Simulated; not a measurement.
Reaction (ligand exchange at the Si–N bond): `CC(C)N[Si](Cl)(Cl)Cl` + `C=CS` → `C=CS[Si](Cl)(Cl)Cl` + `CC(C)N`

Computed with an electronic-structure code on PBE0-D4/def2-TZVP structures; ΔE is electronic, products minus reactants. CBS: MP2 limit from def2 TZ/QZ plus the TZ coupled-cluster correction, frozen cores. This one scheme is used for every species. Functionals use def2-TZVPP. B3LYP here is the variant with VWN-RPA as its local correlation; programs differ in this. One conformer a species, not always the lowest.

`CC(C)N[Si](Cl)(Cl)Cl`:

```xyz
16

C    -0.226    0.487   -1.731
C    -0.189    0.482   -0.212
C     0.469    1.732    0.349
N     0.471   -0.718    0.289
Si   -0.258   -1.917    1.204
Cl   -1.033   -1.191    2.947
Cl   -1.833   -2.790    0.240
Cl    1.147   -3.326    1.616
H    -0.752    1.367   -2.107
H     0.790    0.505   -2.137
H    -0.727   -0.406   -2.108
H    -1.222    0.448    0.155
H     1.511    1.795    0.020
H     0.457    1.718    1.440
H    -0.044    2.633    0.005
H     1.439   -0.818    0.028
```

`C=CS`:

Cartesian coordinates in Å:
```
C 0.733 0.083 -0.870
C 0.066 -0.040 0.270
S -1.679 0.050 0.386
H 0.235 0.247 -1.819
H 1.814 0.021 -0.878
H 0.588 -0.204 1.205
H -1.758 -0.156 1.707
```

`C=CS[Si](Cl)(Cl)Cl`:

Z-matrix (Å, degrees):
```
Si
Cl 1 2.028
Cl 1 2.033 2 109.2
S 1 2.108 2 104.1 3 -121.3
Cl 1 2.032 2 109.5 3 117.6
C 4 1.760 1 105.9 2 -178.4
C 6 1.325 4 130.5 1 -4.2
H 6 1.086 4 109.2 1 175.9
H 7 1.083 6 119.2 4 179.9
H 7 1.082 6 123.9 4 -0.1
```

`CC(C)N`:

Z-matrix (Å, degrees):
```
C
C 1 1.517
H 1 1.094 2 111.2
H 1 1.093 2 110.1 3 119.6
H 1 1.092 2 111.0 3 -119.9
C 2 1.517 1 111.4 3 179.9
N 2 1.458 1 108.8 3 -60.1
H 2 1.104 1 107.8 3 61.7
H 6 1.094 2 111.2 1 -179.8
H 6 1.092 2 111.0 1 -59.9
H 6 1.093 2 110.1 1 60.5
H 7 1.013 2 110.6 1 60.0
H 7 1.013 2 110.6 1 178.4
```

```json
{"level": "PBE-D4", "ΔE (kJ/mol)": "12.1", "difference from CCSD(T)/CBS": "-9.4"}
{"level": "PBE0-D4", "ΔE (kJ/mol)": "17.3", "difference from CCSD(T)/CBS": "-4.2"}
{"level": "B3LYP-D4", "ΔE (kJ/mol)": "23.1", "difference from CCSD(T)/CBS": "1.6"}
{"level": "ωB97X-V", "ΔE (kJ/mol)": "25.8", "difference from CCSD(T)/CBS": "4.3"}
{"level": "B2PLYP", "ΔE (kJ/mol)": "24.7", "difference from CCSD(T)/CBS": "3.2"}
{"level": "PBE", "ΔE (kJ/mol)": "13.7", "difference from CCSD(T)/CBS": "-7.8"}
{"level": "PBE0", "ΔE (kJ/mol)": "18.4", "difference from CCSD(T)/CBS": "-3.1"}
{"level": "B3LYP", "ΔE (kJ/mol)": "26.6", "difference from CCSD(T)/CBS": "5.1"}
{"level": "HF/def2-TZVPP", "ΔE (kJ/mol)": "40.1", "difference from CCSD(T)/CBS": "18.6"}
{"level": "MP2/def2-TZVPP", "ΔE (kJ/mol)": "20.5", "difference from CCSD(T)/CBS": "-1.0"}
{"level": "SCS-MP2/def2-TZVPP", "ΔE (kJ/mol)": "24.8", "difference from CCSD(T)/CBS": "3.3"}
{"level": "CCSD/def2-TZVPP", "ΔE (kJ/mol)": "29.0", "difference from CCSD(T)/CBS": "7.5"}
{"level": "CCSD(T)/def2-TZVPP", "ΔE (kJ/mol)": "25.0", "difference from CCSD(T)/CBS": "3.5"}
{"level": "HF/def2-QZVPP", "ΔE (kJ/mol)": "41.1", "difference from CCSD(T)/CBS": "19.6"}
{"level": "MP2/def2-QZVPP", "ΔE (kJ/mol)": "18.8", "difference from CCSD(T)/CBS": "-2.7"}
{"level": "MP2/CBS(def2)", "ΔE (kJ/mol)": "17.0", "difference from CCSD(T)/CBS": "-4.5"}
{"level": "CCSD(T)/CBS", "ΔE (kJ/mol)": "21.5", "difference from CCSD(T)/CBS": "0"}
```

Largest T1 diagnostic among the species: 0.012.

From PBE to PBE0 (25 % exact exchange), in def2-TZVPP and without D4, ΔE moves by +4.8 kJ/mol. The D4 term adds −3.5 kJ/mol with B3LYP and −1.2 kJ/mol with PBE0; it sums over pairs of atoms, weighted by their polarisabilities, and B3LYP, whose exchange is more repulsive, gets the larger term.

CCSD(T)/CBS has its own doubt, a few kJ/mol and more with outer-core shells, so smaller differences from it don't rank the levels.

Wall times of runs on species here (7 to 16 atoms): PBE0-D4/def2-TZVPP single point (4 runs), 0.75 to 6 s each on 2 to 4 threads, plus one NVIDIA H100 GPU for 2 of the runs; B3LYP-D4/def2-TZVPP single point (4 runs), 0.9 to 6 s each on 2 to 4 threads, plus one NVIDIA H100 GPU for 2 of the runs; wB97X-V/def2-TZVPP single point (4 runs), 1.9 to 6.5 s each on 2 to 4 threads, plus one NVIDIA H100 GPU for 2 of the runs; CCSD(T)/def2-TZVPP single point (4 runs), 6 s to 1.7 min each on 2 to 4 threads, plus one NVIDIA H100 GPU for 2 of the runs; PBE0-D4/def2-TZVP relaxation (4 runs), 4.5 to 75 s each on 2 to 4 threads, plus one NVIDIA H100 GPU for 2 of the runs; CCSD(T)/def2-QZVPP single point, 5.6 min on 4 threads. They ran on various AMD EPYC, Arm Neoverse and Intel Xeon processors. The hosts and some GPUs were shared with other jobs. The program was a development build.
